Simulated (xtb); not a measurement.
xtb input (GFN-FF):

```bash
xtb mol.xyz --gfnff --opt tight --chrg 0 --uhf 1
```
mol.xyz:
```
3

C     -0.00000000    -0.00000000    -1.36999048
C     -0.00000000    -0.00000000    -0.00255813
N      0.00000000     0.00000000     1.17647024
```

End of the output:

```
         :::::::::::::::::::::::::::::::::::::::::::::::::::::
         ::                     SUMMARY                     ::
         :::::::::::::::::::::::::::::::::::::::::::::::::::::
         :: total energy              -0.721915976023 Eh    ::
         :: gradient norm              0.000598604473 Eh/a0 ::
         ::.................................................::
         :: bond energy               -0.755150551031 Eh    ::
         :: angle energy               0.000000000000 Eh    ::
         :: torsion energy             0.000000000000 Eh    ::
         :: repulsion energy           0.048650732982 Eh    ::
         :: electrostat energy        -0.014735255237 Eh    ::
         :: dispersion energy         -0.000680902738 Eh    ::
         :: HB energy                  0.000000000000 Eh    ::
         :: XB energy                  0.000000000000 Eh    ::
         :: bonded atm energy          0.000000000000 Eh    ::
         :: external energy            0.000000000000 Eh    ::
         :: add. restraining           0.000000000000 Eh    ::
         :: total charge              -0.000000000000 e     ::
         :::::::::::::::::::::::::::::::::::::::::::::::::::::

           -------------------------------------------------
          |                Property Printout                |
           -------------------------------------------------

molecular dipole:
                 x           y           z       tot (Debye)
 q only:       -0.000      -0.000      -0.626       1.591
           -------------------------------------------------
          |                Geometry Summary                 |
           -------------------------------------------------

      molecular mass/u    :       38.0281750
   center of mass at/Å    :        0.0000000       0.0000000      -0.0006779
  moments of inertia/u·Å² :        0.3153509E-32   0.3881752E+02   0.3881752E+02
rotational constants/cm⁻¹ :        0.5345674E+34   0.4342789E+00   0.4342789E+00

 * 2 selected distances

     #   Z          #   Z                                           value/Å
     1   6 C        2   6 C                                       1.1956268 (min)
     2   6 C        3   7 N                                       1.2507038 (max)

 * 2 distinct bonds (by element types)

   Z      Z             #   av. dist./Å        max./Å        min./Å
   6 C    6 C           1     1.1956268     1.1956268     1.1956268
   6 C    7 N           1     1.2507038     1.2507038     1.2507038

optimized geometry written to: xtbopt.xyz

           -------------------------------------------------
          | TOTAL ENERGY               -0.721915976023 Eh   |
          | GRADIENT NORM               0.000598604473 Eh/α |
           -------------------------------------------------
########################################################################
[WARNING] Runtime exception occurred
-1- gfnff_setup: Could not read topology file.
########################################################################

------------------------------------------------------------------------
------------------------------------------------------------------------
 total:
 SCF:
Note: The following floating-point exceptions are signalling: IEEE_UNDERFLOW_FLAG IEEE_DENORMAL
normal termination of xtb
 ANC optimizer:
```
